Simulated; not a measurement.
One start relaxed at several levels (unnamed code in def2-TZVP; the program runs unrestricted): disilazane, multiplicity 3.

```xyz
10

Si     1.5050    -0.2887     0.3395
N      0.0648    -0.0954    -0.5715
Si    -1.5028     0.3612    -0.0958
H      2.5910    -0.4187    -0.6077
H      1.5968     0.9381     1.1686
H      1.4665    -1.4462     1.2352
H      0.1256    -0.5918    -1.4563
H     -2.2269    -0.6738     0.6905
H     -2.2431     0.6235    -1.3754
H     -1.3768     1.5917     0.6729
```
Charge 0, spin multiplicity 3.

Bonds are judged by distance (1.2 times the sum of covalent radii, 1.32 for bridging hydrogen, 1.5 where pieces are held stiffly; atoms across a flat four-ring of two O, N, S or halogen bridges, and doubly bridged s-block atoms, are not joined).

The multiplicity alone is fixed; the levels may sit in different spatial states.

| level | first stationary point | lowering from it (kcal/mol) | final structure | point group | N–Si bonds (Å) | N–H bonds (Å) | Si–H bonds (Å) | lowest mode (cm⁻¹) | rough cost (core-s, shared machine) |
|---|---|---|---|---|---|---|---|---|---|
| PBE | very flat minimum (lowest mode 20 cm⁻¹; its symmetry is not resolved) | 0.0 | complex of H6NSi2 + H (closest contact H···H 2.6 Å), [H].[SiH2]N[SiH3] | C1 | 1.746 to 1.747 | 1.021 | 1.492 to 1.506 | 20 | 700 |
| r2SCAN | minimum of the loosely bound pieces | 0.0 | complex of H6NSi2 + H (closest contact N···H 2.5 Å), [H].[SiH2]N[SiH3] | C1 | 1.736 to 1.740 | 1.012 | 1.482 to 1.493 | 93 | 700 |
| B3LYP (VWN5) | very flat minimum (lowest mode 7i cm⁻¹; its symmetry is not resolved) | 0.0 | complex of H4NSi + H3Si (closest contact N···H 3.3 Å) | C1 | 1.758 | 1.024 | 1.477 to 1.487 | 7i | 600 |
| PBE0 | very flat minimum (lowest mode 12 cm⁻¹; its symmetry is not resolved) | 0.0 | ? | C1 | ? | ? | ? | 12 | 700 |

Q: Estimate the withheld PBE0 entries.

A: 
- PBE0, final structure: complex of H6NSi2 + H (closest contact H···H 2.9 Å), [H].[SiH2]N[SiH3]
- PBE0, N–Si bonds (Å): 1.730 to 1.731
- PBE0, N–H bonds (Å): 1.011
- PBE0, Si–H bonds (Å): 1.484 to 1.495

Which piece holds the spin is not read from the run. Distances between the pieces and their soft modes are only loosely converged.
PBE: At this level the state lies 88.7 kcal/mol above the end found at multiplicity 1.
PBE, PBE0: At the end point <S²> = 2.00.
r2SCAN: At this level the state lies 89.5 kcal/mol above the end found at multiplicity 1.
r2SCAN, B3LYP (VWN5): At the end point <S²> = 2.01.
B3LYP (VWN5): At this level the state lies 103.5 kcal/mol above the end found at multiplicity 1.
PBE0: At this level the state lies 90.5 kcal/mol above the end found at multiplicity 1.
